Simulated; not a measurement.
The numbers below are computed, except where a source is named.
Species: the rubidium ion Rb4+. Configuration: [Ar] 3d10 4p3 5s2 (not the ground configuration).

Code: a radial shooting solver on a logarithmic mesh with Libxc functionals. Model: scalar-relativistic Kohn-Sham, r2SCAN, spin-polarised, spherical densities, finite nucleus; open shells are filled with parallel spins first (spin-orbit coupling, left out, can overturn this in heavy ions); meta-GGA in the generalised Kohn-Sham scheme; Fermi nuclear charge, rms radius 4.2036 fm.

Energy parts (eV):
total: -80908.941
kinetic: 82871.852
electron-nucleus: -192793.130
Hartree: 31703.769
exchange-correlation: -2691.432

Orbitals (lengths in bohr, moments of r in powers of bohr; <r^-3> diverges for s and p1/2; r(90%) holds 90 % of the orbital's charge):
| orbital | occ. | eigenvalue (eV) | <r^2> | <1/r> | <r^-3> | r(90%) |
|---|---|---|---|---|---|---|
| 1s up | 1 | -15144.02 | 0.002189 | 37.87 | - | 0.0721 |
| 1s down | 1 | -15143.41 | 0.002188 | 37.87 | - | 0.0721 |
| 2s up | 1 | -2094.758 | 0.03722 | 8.450 | - | 0.275 |
| 2s down | 1 | -2094.642 | 0.03722 | 8.450 | - | 0.275 |
| 2p up | 3 | -1863.112 | 0.02942 | 8.242 | 1645 | 0.253 |
| 2p down | 3 | -1862.661 | 0.02942 | 8.241 | 1645 | 0.253 |
| 3s up | 1 | -374.9900 | 0.2967 | 2.821 | - | 0.754 |
| 3s down | 1 | -374.4798 | 0.2965 | 2.818 | - | 0.754 |
| 3p up | 3 | -299.7202 | 0.3114 | 2.664 | 250.9 | 0.784 |
| 3p down | 3 | -299.0743 | 0.3104 | 2.663 | 250.6 | 0.783 |
| 3d up | 5 | -175.6178 | 0.3306 | 2.402 | 31.16 | 0.845 |
| 3d down | 5 | -174.7504 | 0.3249 | 2.410 | 31.35 | 0.837 |
| 4p up | 3 | -73.6962 | 2.341 | 0.9237 | 36.83 | 2.09 |
| 4p down | 0 | -65.3307 | 2.504 | 0.9105 | 36.47 | 2.21 |
| 5s up | 1 | -35.1893 | 8.742 | 0.4721 | - | 3.93 |
| 5s down | 1 | -35.0335 | 8.881 | 0.4728 | - | 3.96 |

The highest occupied level is 5s down at -35.034 eV. The configuration is held as typed, so some empty levels lie below it. The density falls to 0.001 e/bohr^3 at r = 4.23 bohr. The electron density at the nucleus is 5.569e+04 e/bohr^3 (large components only). Spin moment in Bohr magnetons: 3. Summed over all electrons, <r^2> = 30.64 bohr^2, which gives a Langevin (diamagnetic) susceptibility term of -24.3 x 10^-6 cm^3/mol.

Run time: the calculation behind this took 0.17 s of wall time on one thread (processor not recorded).
